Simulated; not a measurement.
Reaction (ligand exchange at the Sn–O bond): `C#C[O][SnH2][NH2]` + HCl → `[NH2][SnH2][Cl]` + `C#CO`

Gas-phase electronic energies from the program, PBE0-D4/def2-TZVP geometries. CCSD(T)/CBS is the MP2 limit (def2-TZVPP, def2-QZVPP) plus CCSD(T) − MP2 in def2-TZVPP, frozen cores. This one scheme is used for every species. DFT in def2-TZVPP. B3LYP here is the variant with VWN-RPA as its local correlation; programs differ in this. def2 core potentials past Kr. For Sn outer-core shells are correlated without core-valence functions, which leaves a few kJ/mol of doubt a bond. Each species was taken in one conformer, which may not be the lowest.

`C#C[O][SnH2][NH2]`:

```xyz
10

C     1.118   -1.518    1.718
C     0.054   -1.110    1.327
O    -1.067   -0.663    0.896
Sn   -0.952    0.984   -0.292
N     0.347    0.623   -1.766
H     2.027   -1.912    2.098
H    -2.536    1.094   -0.878
H    -0.348    2.194    0.728
H     0.072   -0.122   -2.393
H     1.285    0.431   -1.439
```

HCl:

```xyz
2

Cl   -0.294   -0.412   -0.391
H     0.294    0.412    0.391
```

`[NH2][SnH2][Cl]`:

```xyz
7

N     0.133   -0.785    1.060
Sn   -0.053    0.098   -0.735
Cl   -0.238    2.428   -0.503
H    -0.666   -0.652    1.667
H     0.961   -0.506    1.570
H    -1.508   -0.415   -1.441
H     1.372   -0.167   -1.618
```

`C#CO`:

Cartesian coordinates in Å:
```
C -0.397 -0.754 -0.715
C 0.161 -0.032 0.061
O 0.827 0.704 0.901
H -0.897 -1.391 -1.403
H 0.306 1.474 1.157
```

```tsv
level	ΔE (kcal/mol)	difference from CCSD(T)/CBS
PBE-D4	-9.5	-0.3
r2SCAN-D4	-9.4	-0.2
PBE0-D4	-10.8	-1.6
B3LYP-D4	-9.4	-0.2
ωB97X-V	-9.9	-0.7
ωB97M-V	-10.3	-1.1
B2PLYP	-9.5	-0.3
PBE	-10.3	-1.1
r2SCAN	-9.7	-0.5
PBE0	-11.5	-2.3
B3LYP	-10.6	-1.4
HF/def2-TZVPP	-12.9	-3.7
MP2/def2-TZVPP	-8.2	1.0
SCS-MP2/def2-TZVPP	-8.4	0.8
CCSD/def2-TZVPP	-9.2	0.0
CCSD(T)/def2-TZVPP	-8.4	0.8
HF/def2-QZVPP	-12.7	-3.5
MP2/def2-QZVPP	-8.6	0.6
SCS-MP2/def2-QZVPP	-8.9	0.3
HF/CBS(def2)	-12.6	-3.4
MP2/CBS(def2)	-9.1	0.1
CCSD/CBS(def2)	-10.0	-0.8
CCSD(T)/CBS	-9.2	0
```

Largest T1 diagnostic among the species: 0.014.

In def2-TZVPP, CCSD(T) changes the Hartree–Fock value by +4.5 kcal/mol (the triples alone add +0.8 kcal/mol) and MP2 changes it by +4.6 kcal/mol. From PBE to PBE0 (25 % exact exchange), in def2-TZVPP and without D4, ΔE moves by −1.2 kcal/mol. The D4 term adds +1.1 kcal/mol with B3LYP and +0.7 kcal/mol with PBE0; it sums over pairs of atoms, weighted by their polarisabilities, and B3LYP, whose exchange is more repulsive, gets the larger term.

CCSD(T)/CBS has its own doubt, a few kJ/mol and more with outer-core shells, so smaller differences from it don't rank the levels.

Wall times of runs on species here (2 to 10 atoms): B97M-V/def2-TZVPP single point (2 runs), 0.7 to 1.4 s each on 2 to 4 threads; PBE-D4/def2-TZVPP single point (4 runs), 0.25 to 2.8 s each on 2 to 4 threads; r2SCAN-D4/def2-TZVPP single point (4 runs), 0.6 to 5.5 s each on 2 to 4 threads; wB97M-V/def2-TZVPP single point (4 runs), 0.8 to 13 s each on 2 to 4 threads; CCSD(T)/def2-QZVPP single point (3 runs), 0.95 to 33 s each on 2 to 4 threads, plus one NVIDIA H100 GPU for one of the runs; MP2/def2-QZVPP single point, 23 s on 4 threads. They ran on various AMD EPYC and Arm Neoverse processors (where recorded). Some hosts and some GPUs were shared with other jobs. The program was a development build.
